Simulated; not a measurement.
A set of 12 reactions (isomerisation), with CCSD(T)/CBS values in kJ/mol:

```json
{"reaction": "`C[CH]([SiH3])[SnH3]` → `C[CH2][SnH2][SiH3]`", "ΔE": "-29.9"}
{"reaction": "`C[CH2][Sn][NH2]` → `N=C[CH2][SnH3]`", "ΔE": "156.8"}
{"reaction": "`N=C=C[SiH3]` → `C#CN[SiH3]`", "ΔE": "29.0"}
{"reaction": "`N=CCS` → `C=C(N)S`", "ΔE": "-2.5"}
{"reaction": "`N=C(O)[CH2][SnH3]` → `[CH3][SnH2][O]C=N`", "ΔE": "-41.8"}
{"reaction": "`N[Si@H](F)O[Si@@H](N)O` → `N[SiH](F)[Si](N)(O)O`", "ΔE": "155.5"}
{"reaction": "`N=C=C[SiH3]` → `[SiH3]C1=NC1`", "ΔE": "88.3"}
{"reaction": "`[CH3][Al]([CH3])[TeH]` → `C[CH2][AlH][TeH]`", "ΔE": "61.3"}
{"reaction": "`OB[SiH2][SiH2]F` → `OB(F)[SiH2][SiH3]`", "ΔE": "-26.0"}
{"reaction": "`[SnH3][CH2]C1=CC1` → `C#[C][SnH]([CH3])[CH3]`", "ΔE": "-153.0"}
{"reaction": "`C[CH2][InH2]` → `[CH3][InH][CH3]`", "ΔE": "-40.9"}
{"reaction": "`[CH3][Al]([CH3])[TeH]` → `[AlH2][CH2]C[TeH]`", "ΔE": "225.8"}
```

Calculated with an electronic-structure code (gas phase, PBE0-D4/def2-TZVP geometries, no zero-point term in ΔE). CCSD(T)/CBS adds triple-zeta CCSD(T) − MP2 to the extrapolated MP2 energy (def2 sets, frozen cores). Functionals use def2-TZVPP. B3LYP here is the variant with VWN-RPA as its local correlation; programs differ in this. Elements past krypton have def2 core potentials. For In, Sn, Te outer-core shells are correlated without core-valence functions, which leaves a few kJ/mol of doubt a bond. Each species was taken in one conformer, which may not be the lowest.

Task: Give the mean, mean absolute and largest difference (level minus CCSD(T)/CBS, kJ/mol) for: PBE-D4, B3LYP-D4, ωB97X-V, B2PLYP, PBE, PBE0, HF/def2-TZVPP, MP2/def2-TZVPP, CCSD/def2-TZVPP, CCSD(T)/def2-TZVPP, HF/def2-QZVPP, HF/CBS(def2), MP2/CBS(def2), CCSD/CBS(def2). (Estimate.)

Result: The calculation gave: 
| level | mean | mean absolute | largest |
| --- | --- | --- | --- |
| PBE-D4 | 4.0 | 13.6 | 50.3 |
| B3LYP-D4 | 4.2 | 7.7 | 24.4 |
| ωB97X-V | 2.2 | 7.9 | 33.4 |
| B2PLYP | 2.5 | 3.7 | 12.9 |
| PBE | 3.6 | 13.5 | 48.1 |
| PBE0 | 4.4 | 12.3 | 47.6 |
| HF/def2-TZVPP | 2.3 | 10.3 | 29.1 |
| MP2/def2-TZVPP | 1.0 | 3.6 | 5.9 |
| CCSD/def2-TZVPP | 0.6 | 4.4 | -12.9 |
| CCSD(T)/def2-TZVPP | 0.1 | 4.3 | -14.2 |
| HF/def2-QZVPP | 2.3 | 9.9 | 31.9 |
| HF/CBS(def2) | 2.3 | 9.9 | 32.3 |
| MP2/CBS(def2) | 0.9 | 5.2 | 19.1 |
| CCSD/CBS(def2) | 0.4 | 1.5 | -4.7 |

The largest T1 diagnostic in the set is 0.015, for `C[CH2][Sn][NH2]` (customary mark 0.02).

CCSD(T)/CBS is a level of theory with its own doubt, and the functionals carry their triple-zeta basis error, so these figures describe this set and don't rank the functionals.

Wall-clock times of runs on species here (9 to 14 atoms): PBE-D4/def2-TZVPP single point (22 runs), 1.5 to 13 s each on 2 to 4 threads, plus one NVIDIA H100 GPU for 6 of the runs; B3LYP-D4/def2-TZVPP single point (22 runs), 2.1 to 10 s each on 2 to 4 threads, plus one NVIDIA H100 GPU for 6 of the runs; PBE0-D4/def2-TZVP relaxation (22 runs), 8 to 95 s each on 2 to 4 threads, plus one NVIDIA H100 GPU for 6 of the runs; PBE0-D4/def2-TZVP vibrational analysis (11 runs), 68 s to 4 min each on 2 to 4 threads. They ran on various AMD EPYC, Arm Neoverse and Intel Xeon processors (where recorded). Some hosts and some GPUs were shared, and the program was a development build.
